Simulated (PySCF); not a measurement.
Several compounds and their computed core spectra got separated.

Computed, not measured: delta-SCF UKS SCAN, pcX-2 on the ionised atom, pcseg-1 elsewhere, spin-free X2C in PySCF. Geometries: PBE0-D3(BJ)/def2-SVP; isolated species, one conformer each.

Line lists (1s up to Mg, 2p3/2 beyond, nothing for Ge; areas count atoms within a level, one atom standing for each set equivalent by bonding):
1. C 1s: 290.29 (area 1), 290.73 (area 1), 290.78 (area 1), 290.92 (area 1), 297.78 (area 1) eV; F 1s: 693.55 eV
2. C 1s: 290.51 (area 1), 293.15 (area 1) eV; O 1s: 538.32 eV; Si 2p3/2: 106.84 eV
3. C 1s: 290.28 (area 1), 290.93 (area 1), 292.20 (area 1), 292.40 (area 1) eV; O 1s: 537.78 eV; F 1s: 692.35 eV; Si 2p3/2: 106.95 eV
4. B 1s: 195.45 eV; C 1s: 289.68 (area 1), 289.73 (area 1), 290.08 (area 1), 290.19 (area 1), 290.23 (area 1), 290.29 (area 1), 290.37 (area 1) eV

Structures:
A. `CC[C@@H]1CBC[C@@H]1C`
B. `FC[Si@@H]1CCCO1`
C. `C[SiH2]C=O`
D. `FC(F)(F)[C@@H]1CC[CH2][GeH2]1`

**Question.** Which list belongs to which compound?

**Answer.** 
- 1 = D: no other candidate has this set of levels. C 1s: 290.29 sp3 carbon bound to germanium, 290.73 ring CH2 carbon, 290.78 sp3 carbon bound to germanium, 290.92 ring CH2 carbon, 297.78 CF3 carbon; F 1s: 693.55 fluorine of a CF3 group (×3).
- 2 = C: no other candidate has this set of levels. C 1s: 290.51 Si-methyl carbon, 293.15 carbonyl carbon; O 1s: 538.32 carbonyl oxygen; Si 2p3/2: 106.84 SiH2 silicon.
- 3 = B: no other candidate has this set of levels. C 1s: 290.28 sp3 carbon bound to silicon, 290.93 ring CH2 carbon, 292.20 sp3 carbon bound to oxygen, 292.40 sp3 C–F carbon; O 1s: 537.78 silyl ether oxygen; F 1s: 692.35 alkyl fluorine; Si 2p3/2: 106.95 oxygen-bound silicon.
- 4 = A: no other candidate has this set of levels. B 1s: 195.45 three-coordinate boron; C 1s: 289.68 sp3 carbon bound to boron, 289.73 sp3 carbon bound to boron, 290.08 sp3 CH carbon, 290.19 sp3 CH carbon, 290.23 chain CH2 carbon, 290.29 methyl carbon, 290.37 methyl carbon.

2p3/2 and 2p1/2 are the ΔSCF energy of one spin-free 2p hole plus the eigenvalues of a spin–orbit and ligand-field matrix of the shell. 1 of these hole states is spin-contaminated (⟨S²⟩ 0.86, against 0.75; counted from 0.85) and less certain.

Run times: 4 timed runs behind this (inputs of 10 to 23 atoms) needed 21 s to 4.3 min of wall time each, on one thread of various AMD EPYC, Arm Neoverse and Intel Xeon processors (where recorded). Some hosts were shared with other jobs, which can slow a run.
